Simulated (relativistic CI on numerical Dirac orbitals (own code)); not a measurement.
# Rn¹⁷⁺: computed level list

Method of calculation: Dirac-Coulomb-Breit CI, orbitals from a KLI potential per configuration, a model potential for QED, unscaled Slater integrals (own radial code, finite nucleus).

CI space (outside the closed core [Kr] 4d10): 4f14.5s2.5p6.5d, 4f14.5s2.5p6.5f, 4f14.5s2.5p5.5d2, 4f14.5s2.5p6.6s, 4f14.5s2.5p6.5g, 4f14.5s.5p6.5d2, 4f14.5s2.5p6.6p, 4f14.5s2.5p5.5d.5f, 4f14.5s2.5p6.6d, 4f14.5s2.5p5.5d.5g, 4f14.5s.5p6.5d.5f, 4f14.5s2.5p5.5d.6s, 4f14.5s2.5p6.7s, 4f14.5s2.5p6.6f, 4f14.5s2.5p6.7p, 4f14.5s2.5p5.5d.6p, 4f14.5s.5p6.5d.5g, 4f13.5s2.5p6.5d2, 4f14.5s2.5p6.7d, 4f14.5s2.5p6.8s, 4f14.5p6.5d3, 4f14.5p5.5d4, 4f14.5p6.5d.5f2, 4f14.5p6.5f3, 4f14.5p5.5d2.5f2, 4f14.5p6.5f2.6s, 4f14.5p6.5f2.5g, 4f14.5p6.5f2.6p. Double excitations out of closed p, d and f shells are left out; levels of such configurations are missing from the list, as are those of other unlisted configurations, and high levels can miss mixing partners. These lack a partner that the ground configuration has and come out too high: 4f14.5s2.5p5.5d.5f, 4f14.5s2.5p5.5d.5g, 4f14.5s2.5p5.5d.6s, 4f14.5s2.5p5.5d.6p, 4f13.5s2.5p6.5d2.

The lowest level is 4f14.5s2.5p6.5d 2D_3/2, with 99 % of that term; Hund's rules for 4f14.5s2.5p6.5d give 2D with J = 3/2, in agreement.

```tsv
No.	Configuration	Term	J	E (cm⁻¹)	%	Next component (%)	Landé g	Lifetime (s)
1	4f14.5s2.5p6.5d	2D	3/2	0	99		0.798	
2	4f14.5s2.5p6.5d	2D	5/2	50936	99		1.199	7.03e-04
3	4f14.5s2.5p5.5d2	4D°	1/2	626166	90	9 2P°	0.087	2.72e-09
4	4f14.5s2.5p5.5d2	4D°	3/2	627516	53	21 4F°	1.025	4.31e-09
5	4f14.5s2.5p5.5d2	4F°	5/2	641037	39	19 2D°	1.046	1.74e-09
6	4f14.5s2.5p5.5d2	4G°	7/2	650171	37	28 2G°	1.030	6.19e-09
7	4f14.5s2.5p5.5d2	4D°	5/2	669305	44	26 4P°	1.302	1.85e-08
8	4f14.5s2.5p5.5d2	4P°	3/2	675793	36	19 2P°	1.398	8.60e-10
9	4f14.5s2.5p6.6s	2S	1/2	680120	99	1 4f14.5s2.5p5.5d.6p 2S	2.001	1.03e-07
10	4f14.5s2.5p5.5d2	4D°	7/2	681634	50	30 4F°	1.301	2.06e-09
11	4f14.5s2.5p5.5d2	4G°	9/2	681969	71	14 4F°	1.185	1.33e-03
12	4f14.5s2.5p5.5d2	2D°	3/2	691739	40	34 4D°	1.058	2.90e-10
13	4f14.5s2.5p5.5d2	4P°	5/2	692767	41	36 2F°	1.223	2.03e-09
14	4f14.5s2.5p5.5d2	4G°	11/2	696089	58	42 2H°	1.195	2.22e-02
15	4f14.5s2.5p5.5d2	2G°	7/2	703822	46	30 2F°	1.058	1.10e-08
16	4f14.5s2.5p5.5d2	4P°	1/2	711128	35	28 2P°	1.648	6.33e-09
17	4f14.5s2.5p5.5d2	2F°	7/2	719859	41	30 4D°	1.178	3.20e-09
18	4f14.5s2.5p5.5d2	2D°	5/2	722378	41	35 4D°	1.188	2.43e-10
19	4f14.5s2.5p5.5d2	2D°	3/2	728377	33	26 4S°	1.329	2.02e-09
20	4f14.5s2.5p5.5d2	2G°	9/2	729438	49	38 4F°	1.173	1.08e-03
21	4f14.5s2.5p5.5d2	2H°	11/2	737626	58	42 4G°	1.166	5.19e-04
22	4f14.5s2.5p5.5d2	2D°	5/2	745013	41	28 2F°	1.163	1.53e-10
23	4f14.5s2.5p5.5d2	2F°	7/2	747893	42	34 4D°	1.222	1.53e-10
24	4f14.5s2.5p5.5d2	2F°	5/2	748523	39	26 4f14.5s2.5p6.5f 2F°	0.941	2.28e-11
25	4f14.5s2.5p5.5d2	2G°	9/2	758857	55	24 4F°	1.122	2.52e-04
26	4f14.5s2.5p5.5d2	2P°	1/2	767025	61	20 2S°	1.206	1.22e-10
27	4f14.5s2.5p5.5d2	2D°	3/2	775377	36	33 4F°	0.848	4.13e-12
28	4f14.5s2.5p5.5d2	2F°	7/2	794884	38	24 4D°	1.162	1.20e-10
29	4f14.5s2.5p5.5d2	2P°	3/2	811298	64	21 2D°	1.260	6.70e-10
30	4f14.5s2.5p5.5d2	2P°	1/2	813443	55	28 4D°	0.674	3.31e-12
31	4f14.5s2.5p5.5d2	2P°	3/2	848128	40	23 4S°	1.390	3.34e-12
32	4f14.5s2.5p5.5d2	2D°	5/2	851747	36	24 4D°	1.158	2.40e-12
33	4f14.5s2.5p6.6p	2P°	1/2	866311	96	2 4f14.5s2.5p5.5d2 2P°	0.664	3.37e-12
34	4f14.5s2.5p6.5f	2F°	7/2	870304	62	23 4f14.5s2.5p5.5d2 2G°	1.106	2.66e-12
35	4f14.5s2.5p6.5f	2F°	5/2	873592	53	21 4f14.5s2.5p5.5d2 2F°	0.823	1.86e-12
36	4f14.5s2.5p6.6p	2P°	3/2	976926	99	1 4f14.5s2.5p5.5d.6s 2P°	1.333	4.29e-12
37	4f14.5s2.5p5.5d2	2F°	5/2	983313	45	37 4G°	0.768	1.20e-12
38	4f14.5s2.5p5.5d2	4G°	7/2	997931	46	25 2G°	1.023	1.14e-09
39	4f14.5s2.5p5.5d2	2D°	5/2	1005218	32	25 2F°	1.077	1.57e-11
40	4f14.5s2.5p5.5d2	4D°	3/2	1009839	39	30 2D°	1.094	6.91e-11
41	4f14.5s2.5p5.5d2	4P°	1/2	1013558	40	30 4D°	1.668	9.17e-10
42	4f14.5s2.5p5.5d2	2H°	9/2	1018964	40	38 2G°	1.058	1.81e-06
43	4f14.5s2.5p5.5d2	2P°	1/2	1044246	57	28 4D°	0.704	1.07e-12
44	4f14.5s2.5p5.5d2	4D°	7/2	1053207	41	32 2F°	1.253	2.43e-11
45	4f14.5s2.5p5.5d2	2D°	3/2	1067947	31	17 2P°	1.234	3.61e-12
46	4f14.5s2.5p5.5d2	2G°	9/2	1070113	44	28 2H°	1.092	1.68e-06
47	4f14.5s2.5p5.5d2	2D°	3/2	1076832	69	22 2P°	0.907	6.71e-13
48	4f14.5s2.5p5.5d2	2F°	5/2	1078491	37	36 2D°	1.106	1.51e-09
49	4f14.5s2.5p5.5d2	2D°	5/2	1102244	61	14 4D°	1.163	6.95e-13
50	4f14.5s2.5p5.5d2	2F°	7/2	1106705	66	23 2G°	1.085	7.90e-13
51	4f14.5s2.5p5.5d2	2P°	3/2	1109593	64	13 4S°	1.378	8.77e-13
52	4f14.5s2.5p5.5d2	2P°	1/2	1116805	88	8 4D°	0.667	2.21e-11
53	4f14.5s2.5p6.6d	2D	3/2	1261189	99	1 4f14.5s2.5p5.5d.6p 2D	0.799	9.01e-12
54	4f14.5s2.5p6.6d	2D	5/2	1283024	99	1 4f14.5s2.5p5.5d.6p 2D	1.200	1.17e-11
55	4f14.5s2.5p5.5d.6s	4P°	1/2	1307224	88	10 2P°	2.416	2.21e-11
56	4f14.5s2.5p5.5d.6s	4P°	3/2	1323395	71	18 4D°	1.562	2.37e-11
57	4f14.5s2.5p5.5d.6s	2P°	1/2	1332370	73	22 4D°	0.612	2.95e-12
58	4f14.5s2.5p5.5d.6s	4F°	7/2	1340142	52	38 2F°	1.220	8.14e-10
59	4f14.5s2.5p5.5d.6s	4F°	5/2	1340528	38	31 4D°	1.160	1.52e-11
60	4f14.5s2.5p5.5d.6s	2F°	5/2	1349248	49	18 2D°	1.098	3.24e-12
61	4f14.5s2.5p5.5d.6s	2D°	3/2	1350055	45	20 4F°	0.878	3.05e-12
62	4f14.5s.5p6.5d2	4F	3/2	1372770	59	28 4f14.5s2.5p5.5d.5f 4F	0.456	2.64e-11
63	4f14.5s2.5p5.5d.6s	4F°	9/2	1373218	100		1.333	1.13e-07
64	4f14.5s2.5p5.5d.6s	2D°	5/2	1386624	52	38 4P°	1.325	8.84e-12
65	4f14.5s2.5p5.5d.6s	2F°	7/2	1387857	82	18 4F°	1.159	3.23e-12
66	4f14.5s.5p6.5d2	4F	5/2	1390548	53	24 4f14.5s2.5p5.5d.5f 4F	1.048	1.77e-11
67	4f14.5s2.5p5.5d.6s	2D°	3/2	1392469	49	39 2P°	1.032	5.14e-12
68	4f14.5s2.5p5.5d.6s	4D°	7/2	1407268	67	33 2F°	1.334	1.41e-11
69	4f14.5s.5p6.5d2	4P	1/2	1409191	53	29 4f14.5s2.5p5.5d.5f 4P	2.495	3.54e-11
70	4f14.5s2.5p5.5d.6s	2D°	5/2	1417228	56	31 2F°	1.113	3.92e-12
```

Energies count from the lowest computed level; ° marks odd parity; lifetimes are radiative, by E1, M1, E2, M2, E3 decay to levels of this space only.

The mean weight of the leading LS term, summed over parents, in these 70 levels is 57 %, and that of the leading jj configuration (from the same eigenvectors) 88 %, so jj coupling describes them better and the LS labels are nominal.

At this charge energies of transitions that change n are usually good to better than 1 %, and those within a shell (Δn = 0) to a few per cent.

LS names give the leading component of a level, which can be under half, so a name can repeat, a term be missing and a line seem to break the LS rules.

The calculation behind this needed 8.7 s of wall time on one thread of Arm Neoverse V1. The host was shared with other jobs.
